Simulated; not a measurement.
The uranium ion U37+, configuration [Kr] 4d10 4f9 (the NIST ground configuration). All-electron calculation, scalar-relativistic Kohn-Sham, r2SCAN, spin-unpolarised, spherical densities, finite nucleus; meta-GGA in the generalised Kohn-Sham scheme; Fermi nuclear charge, rms radius 5.8571 fm. Program: a radial shooting solver on a logarithmic mesh with Libxc functionals.

Radial electron density D(r) = 4 pi r^2 rho(r):

| r (bohr) | D(r) (e/bohr) |
|---|---|
| 0.0008839 | 18.70 |
| 0.001124 | 25.58 |
| 0.00144 | 34.87 |
| 0.001831 | 46.29 |
| 0.002327 | 60.23 |
| 0.002958 | 76.38 |
| 0.003761 | 93.82 |
| 0.004781 | 110.7 |
| 0.006127 | 124.8 |
| 0.007788 | 132.1 |
| 0.009901 | 131.4 |
| 0.01259 | 124.2 |
| 0.016 | 117.0 |
| 0.02034 | 119.7 |
| 0.02607 | 139.0 |
| 0.03314 | 166.1 |
| 0.04212 | 180.3 |
| 0.05355 | 167.4 |
| 0.06808 | 145.1 |
| 0.08654 | 147.7 |
| 0.11 | 168.9 |
| 0.141 | 156.6 |
| 0.1792 | 111.0 |
| 0.2278 | 95.66 |
| 0.2896 | 108.2 |
| 0.3682 | 86.68 |
| 0.4681 | 38.58 |
| 0.5998 | 8.196 |
| 0.7625 | 0.8267 |
| 0.9694 | 0.03288 |

D(r) has 4 maxima, at r = 0.00857, 0.0425, 0.118, 0.294 bohr, and minima at 0.0173, 0.0755, 0.217 bohr, inside which lie 1.84, 10.92, 30.29 electrons.

Time and hardware: the calculation behind this took 0.1 s of wall time on one thread (processor not recorded).
